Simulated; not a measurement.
The numbers below are computed, except where a source is named.
Species: No7+. Configuration: [Rn] 5f(5/2: 6, 7/2: 3).

Code: a radial shooting solver on a logarithmic mesh with Libxc functionals. Model: Dirac Kohn-Sham, BLYP, spin-unpolarised, spherical densities, finite nucleus; Fermi nuclear charge, rms radius 5.9 fm (estimated from 0.836 A^(1/3) + 0.57 fm).

Energy parts (hartree):
total: -36749.0167
kinetic: 48006.3117
electron-nucleus: -97284.8714
Hartree: 13109.7454
exchange-correlation: -580.2024

Orbitals (lengths in bohr, moments of r in powers of bohr; <r^-3> diverges for s and p1/2; r(90%) holds 90 % of the orbital's charge):
orbital  occ.  eigenvalue (hartree)  r(90%)      <r^2>  <r^-3>
1s1/2       2             -5497.393  0.0218  0.0001930       -
2s1/2       2             -1072.807  0.0764   0.002789       -
2p1/2       2             -1040.277  0.0654   0.001866       -
2p3/2       4             -801.8847  0.0810   0.003019   51770
3s1/2       2             -282.4236   0.186    0.01816       -
3p1/2       2             -267.0902   0.178    0.01609       -
3p3/2       4             -210.7020   0.207    0.02209   13450
3d3/2       4             -186.5889   0.184    0.01635    2419
3d5/2       6             -175.9301   0.191    0.01792    1739
4s1/2       2             -79.04196   0.387    0.08250       -
4p1/2       2             -71.82350   0.387    0.08106       -
4p3/2       4             -56.37215   0.441     0.1064    3758
4d3/2       4             -45.00006   0.442     0.1030   648.8
4d5/2       6             -42.28982   0.457     0.1106   451.9
4f5/2       6             -27.30948   0.447    0.09888   118.4
4f7/2       8             -26.54711   0.455     0.1023   109.1
5s1/2       2             -21.45438   0.768     0.3322       -
5p1/2       2             -18.41715   0.794     0.3514       -
5p3/2       4             -14.30579   0.907     0.4592   996.5
5d3/2       4              -9.83944   0.999     0.5416   150.4
5d5/2       6              -9.22376    1.04     0.5828   103.0
6s1/2       2              -6.02332    1.60      1.434       -
6p1/2       2              -5.00789    1.73      1.666       -
6p3/2       4              -4.17114    1.99      2.207   198.9
5f5/2       6              -4.16454    1.36     0.9349   17.59
5f7/2       3              -4.05545    1.39     0.9736   15.96

The highest occupied level is 5f7/2 at -110.35 eV. The density falls to 0.001 e/bohr^3 at r = 2.82 bohr. Summed over all electrons, <r^2> = 36.02 bohr^2, which gives a Langevin (diamagnetic) susceptibility term of -28.5 x 10^-6 cm^3/mol.

The run behind this took 0.2 s on one thread (processor not recorded).
